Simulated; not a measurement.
Results at the PBE0-D4/def2-TZVP geometry: LUMO energy (B3LYP/def2-TZVPP) -0.54 eV; HOMO energy (PBE0/def2-TZVPP) -6.99 eV; zero-point energy (PBE0-D4/def2-TZVP) 164.3 kJ/mol.

**Question.** Which molecule gave them?
A. `[GeH3][N]1C=C1`
B. `[GaH2][AsH2]`
C. `[CH3][GeH2][C]#N`
D. `C1=[N][GeH2][CH2]1`

**Answer.** D. The others give `[GeH3][N]1C=C1`: -0.76, -5.59, 147.1; `[CH3][GeH2][C]#N`: -0.48, -9.34, 159.5; `[GaH2][AsH2]`: -2.03, -7.14, 75.1.

B3LYP here is the variant with VWN-RPA as its local correlation; programs differ in this.

Wall times of runs on species here: PBE0-D4/def2-TZVP vibrational analysis (4 runs), 60 s to 4.5 min each. They ran on 2 threads of various AMD EPYC and Arm Neoverse processors (where recorded). Some shared hosts; development build.
